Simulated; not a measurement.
Coupled-cluster diagnostics for the cluster PtCl2.

Geometry of the singlet (PBE-D4/def2-TZVP):

| atom | x (Å) | y (Å) | z (Å) |
| --- | --- | --- | --- |
| Pt1 | -1.843 | -0.229 | 0.213 |
| Cl2 | 1.836 | -0.500 | -0.091 |
| Cl3 | 0.007 | 0.729 | -0.121 |

In the def2 sets Pt takes a core potential; there is no spin–orbit coupling. Correlated methods freeze 10 core orbitals; core or outer-core shells of Pt are correlated, in sets that lack core-valence functions. In the singlet, Cl2 and Cl3 lie 2.20 Å apart (atoms count from 1), so these atoms are partly bonded to each other. No other spin state of charge 0 was run. Another isomer (triplet) lies 3.05 eV lower at PBE0-D4/def2-TZVP; other spin states weren't run for this one.

**Question.** Estimate the CCSD(T) correlation energy, the shares of MP2 and (T), T1 and the reference's ⟨S²⟩ for: charge 0, singlet, own geometry in def2-TZVPP; and the rough time on 4 threads of Arm Neoverse V1 on a shared host.

**Answer.** 
```csv
state,basis,correlation (eV),MP2 share (%),(T) share (%),T1,⟨S²⟩ (pure),wall time,remarks
"charge 0, singlet, own geometry",def2-TZVPP,-28.259,97.6,5.0,0.035,0.00 (0.00),10 s,restricted SCF unstable
```
Customary marks for T1 are 0.02 (closed shells), 0.045 (open shells) and about 0.05 (3d metals). T1 exceeds 0.02 in 1 of 1 rows and 0.045 in 0; the higher it lies, the less the single-reference result can be trusted.
